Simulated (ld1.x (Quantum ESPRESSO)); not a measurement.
Building the TM potential for thulium (Tm) (PBE, non-relativistic).

Input for ld1.x (Quantum ESPRESSO) 7.5:

```
&input
   title='Tm', zed=69., rel=0, dft='PBE', iswitch=3,
   config='[Xe] 4f13 5d0 6s1.5 6p0.5',
   nld=4, rlderiv=3.35, eminld=-5.0, emaxld=5.0, deld=0.02
 /
 &inputp
   pseudotype=2, tm=.true., lloc=2,
   nlcc=.false.,
   file_pseudopw='Tm.UPF', file_wfcaegen='ae.wfc', file_wfcncgen='nc.wfc', file_beta='beta', file_chi='chi'
 /
4
5S  1  0   2.00   0.00  1.30  1.30  0.0
5P  2  1   6.00   0.00  2.40  2.40  0.0
4F  4  3  13.00   0.00  0.60  0.60  0.0
5D  3  2   0.00   0.00  3.10  3.10  0.0
 &test
   configts(1)='4f13 5s2 5p6 5d0 6s1.5 6p0.5'
 /
```

Command:

```bash
ld1.x < Tm.in > Tm.out
```

The program printed (shortened: banner, matrices, multipoles, cross overlaps and the repeated all-electron block are left out):

```
Program LD1 v.7.5
     --------------------------- All-electron run ----------------------------

     Tm

     atomic number is 69.00
     dft =PBE   lsd =0 sic =0 latt =0  beta=0.20 tr2=1.0E-14
     Exchange-correlation= PBE
                           (   1   4   3   4   0   0   0)
     mesh =1269 r(mesh) = 101.07810 a.u. xmin = -7.00 dx = 0.01250
     1 Ry =  13.60569312 eV

     n l     nl                  e(Ry)          e(Ha)          e(eV)
     1 0     1S 1( 2.00)     -4048.2633     -2024.1317    -55079.4281
     2 0     2S 1( 2.00)      -654.5839      -327.2919     -8906.0671
     2 1     2P 1( 6.00)      -625.2492      -312.6246     -8506.9482
     3 0     3S 1( 2.00)      -145.9054       -72.9527     -1985.1438
     3 1     3P 1( 6.00)      -132.5690       -66.2845     -1803.6931
     4 0     4S 1( 2.00)       -27.8547       -13.9273      -378.9821
     4 1     4P 1( 6.00)       -22.4664       -11.2332      -305.6713
     3 2     3D 1(10.00)      -107.7223       -53.8612     -1465.6371
     5 0     5S 1( 2.00)        -3.3391        -1.6695       -45.4303
     5 1     5P 1( 6.00)        -1.9381        -0.9691       -26.3694
     4 2     4D 1(10.00)       -12.7580        -6.3790      -173.5813
     4 3     4F 1(13.00)        -0.5964        -0.2982        -8.1143
     5 2     5D 1( 0.00)        -0.1474        -0.0737        -2.0059
     6 0     6S 1( 1.50)        -0.2880        -0.1440        -3.9179
     6 1     6P 1( 0.50)        -0.1176        -0.0588        -1.6001

     final scf error:  7.2E-15 reached in  31 iterations

     Etot =  -25887.744616 Ry,  -12943.872308 Ha, -352220.708892 eV

     Ekin =   25880.453886 Ry,   12940.226943 Ha,  352121.513451 eV
     Encl =  -61612.979452 Ry,  -30806.489726 Ha, -838287.290817 eV
     Eh   =   10390.181261 Ry,    5195.090630 Ha,  141365.617726 eV
     Exc  =    -545.400310 Ry,    -272.700155 Ha,   -7420.549252 eV

     normalization and overlap integrals

     s(1S/1S) =  1.000000  <r> =   0.0220  <r2> =    0.0006  r(max) =   0.0145
     s(2S/2S) =  1.000000  <r> =   0.0931  <r2> =    0.0102  r(max) =   0.0793
     s(2P/2P) =  1.000000  <r> =   0.0789  <r2> =    0.0075  r(max) =   0.0618
     s(3S/3S) =  1.000000  <r> =   0.2383  <r2> =    0.0647  r(max) =   0.2211
     s(3P/3P) =  1.000000  <r> =   0.2282  <r2> =    0.0602  r(max) =   0.2077
     s(4S/4S) =  1.000000  <r> =   0.5362  <r2> =    0.3243  r(max) =   0.4983
     s(4P/4P) =  1.000000  <r> =   0.5469  <r2> =    0.3400  r(max) =   0.5045
     s(3D/3D) =  1.000000  <r> =   0.2011  <r2> =    0.0474  r(max) =   0.1638
     s(5S/5S) =  1.000000  <r> =   1.3412  <r2> =    2.0279  r(max) =   1.1804
     s(5P/5P) =  1.000000  <r> =   1.5266  <r2> =    2.6593  r(max) =   1.3046
     s(4D/4D) =  1.000000  <r> =   0.5740  <r2> =    0.3824  r(max) =   0.5045
     s(4F/4F) =  1.000000  <r> =   0.7646  <r2> =    0.7890  r(max) =   0.4860
     s(5D/5D) =  1.000000  <r> =   3.1346  <r2> =   12.6044  r(max) =   1.9462
     s(6S/6S) =  1.000000  <r> =   4.2413  <r2> =   20.4591  r(max) =   3.5909
     s(6P/6P) =  1.000000  <r> =   5.7067  <r2> =   37.4638  r(max) =   4.7275

     ------------------------ End of All-electron run ------------------------

     --------------------- Generating NC pseudopotential ---------------------

      Generating local pot.: lloc=2, matching radius rcloc =   3.1000

      Wfc   5S  rcut= 1.305  Using Troullier-Martins method

      Wfc   5P  rcut= 2.377  Using Troullier-Martins method

      Wfc   4F  rcut= 0.601  Using Troullier-Martins method

     ------------------- End of pseudopotential generation -------------------

     Computing logarithmic derivative in   3.35235

       Warning: n=4, l=3 expected 0 nodes, found 1
       Setting wfc to zero for this iteration
       (This warning will only be printed once per wavefunction)

       Warning: n=1, l=0 expected 0 nodes, found 1
       Setting wfc to zero for this iteration
       (This warning will only be printed once per wavefunction)

     Computing logarithmic derivative in   3.35235
     Computing the partial wave expansion
     R is outside the sphere for l=    0 j= 0.00
     R is outside the sphere for l=    1 j= 0.00
       no projector for channel:   2
     R is outside the sphere for l=    3 j= 0.00

     ---------------------- Testing the pseudopotential ----------------------

     Tm

     atomic number is 69.00   valence charge is 23.00
     dft =PBE   lsd =0 sic =0 latt =0  beta=0.20 tr2=1.0E-14
     mesh =1269 r(mesh) = 101.07810 xmin = -7.00 dx = 0.01250

     n l     nl             e AE (Ry)        e PS (Ry)    De AE-PS (Ry)
     4 3     4F   1(13.00)       -0.59639       -0.59639       -0.00000
     1 0     5S   1( 2.00)       -3.33906       -3.33906       -0.00000
     2 1     5P   1( 6.00)       -1.93812       -1.93812       -0.00000
     3 2     5D   1( 0.00)       -0.14743       -0.14743       -0.00000
     2 0     6S   1( 1.50)       -0.28796       -0.28366       -0.00430
     3 1     6P   1( 0.50)       -0.11761       -0.11863        0.00102

     eps = 7.2E-15  iter = 23

     Etot =  -25887.744616 Ry,  -12943.872308 Ha, -352220.708892 eV
     Etotps =  -436.805418 Ry,    -218.402709 Ha,   -5943.040473 eV

     Ekin =     670.505056 Ry,     335.252528 Ha,    9122.686027 eV
     Encl =    -911.950505 Ry,    -455.975252 Ha,  -12407.718711 eV
     Ehrt =     422.636876 Ry,     211.318438 Ha,    5750.267640 eV
     Ecxc =     -40.561955 Ry,     -20.280978 Ha,    -551.873518 eV
     Epseu=    -577.434890 Ry,    -288.717445 Ha,   -7856.401912 eV

     ---------------------- End of pseudopotential test ----------------------
```

A Bessel basis up to 400 Ry misses an occupied level by 0.56 Ry, so cutoffs were not judged. Note: ghost state, extra bound levels that the all-electron valence spectrum of the same l lacks: s at -474.1 eV (other channels not judged).

Generation and configuration tests took about 1.8 s on one core of a shared server CPU.

Transferability test of the new file with ld1.x, input:

```
&input
   title='Tm', zed=69., rel=0, dft='PBE', iswitch=2,
   config='[Xe] 4f13 5d0 6s1.5 6p0.5'
 /
 &test
   file_pseudo='Tm.UPF', nconf=8,
   configts(1)='4f13 5s2 5p6 5d0 6s1.5 6p0.5',
   configts(2)='4f13 5s2 5p6 5d0 6s2 6p0',
   configts(3)='4f13 5s2 5p6 5d0 6s1 6p0',
   configts(4)='4f13 5s2 5p6 5d0 6s0 6p0',
   configts(5)='4f12 5s2 5p6 5d1 6s1 6p0',
   configts(6)='4f13 5s2 5p6 5d0 6s1 6p1',
   configts(7)='4f11 5s2 5p6 5d0 6s0 6p0',
   configts(8)='4f13 5s1 5p6 5d0 6s2 6p0'
 /
```

```bash
ld1.x < Tm.test.in > Tm.test.out
```

Pseudopotential blocks of its output, shortened (energy terms left out; the distinct warnings before each block abridged to one line each):

```
     Warning: n=1, l=0 expected 0 nodes, found 1
     Warning: n=4, l=3 expected 0 nodes, found 1
     ---------------------- Testing the pseudopotential ----------------------

     n l     nl             e AE (Ry)        e PS (Ry)    De AE-PS (Ry)
     4 3     4F   1(13.00)       -0.59639       -0.59639       -0.00000
     1 0     5S   1( 2.00)       -3.33906       -3.33906       -0.00000
     2 1     5P   1( 6.00)       -1.93812       -1.93812       -0.00000
     3 2     5D   1( 0.00)       -0.14743       -0.14743       -0.00000
     2 0     6S   1( 1.50)       -0.28796       -0.28366       -0.00430
     3 1     6P   1( 0.50)       -0.11761       -0.11863        0.00102

     eps = 5.9E-15  iter = 23

     Etot =  -25887.744616 Ry,  -12943.872308 Ha, -352220.708892 eV
     Etotps =  -436.805418 Ry,    -218.402709 Ha,   -5943.040472 eV

     ---------------------- End of pseudopotential test ----------------------

          ---------------------- Testing the pseudopotential ----------------------

     n l     nl             e AE (Ry)        e PS (Ry)    De AE-PS (Ry)
     4 3     4F   1(13.00)       -0.54844       -0.55191        0.00347
     1 0     5S   1( 2.00)       -3.29054       -3.29316        0.00262
     2 1     5P   1( 6.00)       -1.89023       -1.89278        0.00255
     3 2     5D   1( 0.00)       -0.11288       -0.11449        0.00161
     2 0     6S   1( 2.00)       -0.26291       -0.25989       -0.00302
     3 1     6P   1( 0.00)       -0.09692       -0.09878        0.00187

     eps = 1.3E-15  iter = 26

     Etot =  -25887.828678 Ry,  -12943.914339 Ha, -352221.852609 eV
     Etotps =  -436.886936 Ry,    -218.443468 Ha,   -5944.149585 eV
     dEtot_ae =      -0.084062 Ry
     dEtot_ps =      -0.081518 Ry,   Delta E=      -0.002543 Ry

     ---------------------- End of pseudopotential test ----------------------

          ---------------------- Testing the pseudopotential ----------------------

     n l     nl             e AE (Ry)        e PS (Ry)    De AE-PS (Ry)
     4 3     4F   1(13.00)       -1.01553       -1.01501       -0.00052
     1 0     5S   1( 2.00)       -3.75846       -3.75831       -0.00015
     2 1     5P   1( 6.00)       -2.35634       -2.35612       -0.00022
     3 2     5D   1( 0.00)       -0.52881       -0.52852       -0.00029
     2 0     6S   1( 1.00)       -0.62220       -0.61679       -0.00541  !
     3 1     6P   1( 0.00)       -0.40639       -0.40872        0.00233

     eps = 8.8E-16  iter = 23

     Etot =  -25887.390018 Ry,  -12943.695009 Ha, -352215.884345 eV
     Etotps =  -436.452493 Ry,    -218.226247 Ha,   -5938.238683 eV
     dEtot_ae =       0.354598 Ry
     dEtot_ps =       0.352925 Ry,   Delta E=       0.001673 Ry

     ---------------------- End of pseudopotential test ----------------------

          ---------------------- Testing the pseudopotential ----------------------

     n l     nl             e AE (Ry)        e PS (Ry)    De AE-PS (Ry)
     4 3     4F   1(13.00)       -1.56637       -1.56126       -0.00512  !
     1 0     5S   1( 2.00)       -4.31004       -4.30794       -0.00210
     2 1     5P   1( 6.00)       -2.90347       -2.90125       -0.00223
     3 2     5D   1( 0.00)       -1.01688       -1.01480       -0.00207
     2 0     6S   1( 0.00)       -1.01490       -1.00712       -0.00777  !
     3 1     6P   1( 0.00)       -0.73721       -0.74200        0.00480

     eps = 3.9E-15  iter = 15

     Etot =  -25886.569300 Ry,  -12943.284650 Ha, -352204.717905 eV
     Etotps =  -435.638331 Ry,    -217.819165 Ha,   -5927.161440 eV
     dEtot_ae =       1.175316 Ry
     dEtot_ps =       1.167087 Ry,   Delta E=       0.008229 Ry

     ---------------------- End of pseudopotential test ----------------------

          ---------------------- Testing the pseudopotential ----------------------

     n l     nl             e AE (Ry)        e PS (Ry)    De AE-PS (Ry)
     4 3     4F   1(12.00)       -1.55473       -1.61433        0.05960  !
     1 0     5S   1( 2.00)       -4.05124       -4.04132       -0.00992  !
     2 1     5P   1( 6.00)       -2.60457       -2.61070        0.00613  !
     3 2     5D   1( 1.00)       -0.64401       -0.63529       -0.00872  !
     2 0     6S   1( 1.00)       -0.66854       -0.66237       -0.00618  !
     3 1     6P   1( 0.00)       -0.43388       -0.44133        0.00745  !

     eps = 7.5E-15  iter = 28

     Etot =  -25886.695875 Ry,  -12943.347937 Ha, -352206.440041 eV
     Etotps =  -435.727660 Ry,    -217.863830 Ha,   -5928.376830 eV
     dEtot_ae =       1.048741 Ry
     dEtot_ps =       1.077758 Ry,   Delta E=      -0.029016 Ry

     ---------------------- End of pseudopotential test ----------------------

          ---------------------- Testing the pseudopotential ----------------------

     n l     nl             e AE (Ry)        e PS (Ry)    De AE-PS (Ry)
     4 3     4F   1(13.00)       -0.64222       -0.63865       -0.00357
     1 0     5S   1( 2.00)       -3.38545       -3.38282       -0.00263
     2 1     5P   1( 6.00)       -1.98381       -1.98126       -0.00255
     3 2     5D   1( 0.00)       -0.18026       -0.17867       -0.00158
     2 0     6S   1( 1.00)       -0.31078       -0.30532       -0.00545  !
     3 1     6P   1( 1.00)       -0.13628       -0.13658        0.00029

     eps = 6.1E-15  iter = 22

     Etot =  -25887.658389 Ry,  -12943.829195 Ha, -352219.535717 eV
     Etotps =  -436.721960 Ry,    -218.360980 Ha,   -5941.904967 eV
     dEtot_ae =       0.086227 Ry
     dEtot_ps =       0.083458 Ry,   Delta E=       0.002769 Ry

     ---------------------- End of pseudopotential test ----------------------

          Warning: n=2, l=0 expected 1 nodes, found 2
     Warning: n=2, l=1 expected 0 nodes, found 1
     ---------------------- Testing the pseudopotential ----------------------

     n l     nl             e AE (Ry)        e PS (Ry)    De AE-PS (Ry)
     4 3     4F   1(11.00)       -4.59513       -4.67720        0.08207  !
     1 0     5S   1( 2.00)       -6.72696       -6.67396       -0.05301  !
     2 1     5P   1( 6.00)       -5.19033       -5.18619       -0.00414
     3 2     5D   1( 0.00)       -2.88635       -2.82306       -0.06328  !
     2 0     6S   1( 0.00)       -2.35081       -2.35081        0.00000
     3 1     6P   1( 0.00)       -1.92543       -1.98468        0.05925  !

     eps = 8.5E-15  iter = 36

     Etot =  -25880.532730 Ry,  -12940.266365 Ha, -352122.586188 eV
     Etotps =  -429.534991 Ry,    -214.767496 Ha,   -5844.121275 eV
     dEtot_ae =       7.211886 Ry
     dEtot_ps =       7.270427 Ry,   Delta E=      -0.058541 Ry

     ---------------------- End of pseudopotential test ----------------------

          ---------------------- Testing the pseudopotential ----------------------

     n l     nl             e AE (Ry)        e PS (Ry)    De AE-PS (Ry)
     4 3     4F   1(13.00)       -1.50051       -1.48338       -0.01712  !
     1 0     5S   1( 1.00)       -4.19320       -4.19339        0.00018
     2 1     5P   1( 6.00)       -2.75391       -2.75661        0.00270
     3 2     5D   1( 0.00)       -0.77354       -0.77016       -0.00338
     2 0     6S   1( 2.00)       -0.74465       -0.73876       -0.00589  !
     3 1     6P   1( 0.00)       -0.48906       -0.49604        0.00698  !

     eps = 5.8E-15  iter = 24

     Etot =  -25884.096905 Ry,  -12942.048453 Ha, -352171.079261 eV
     Etotps =  -433.153527 Ry,    -216.576763 Ha,   -5893.353959 eV
     dEtot_ae =       3.647711 Ry
     dEtot_ps =       3.651891 Ry,   Delta E=      -0.004181 Ry

     ---------------------- End of pseudopotential test ----------------------
```
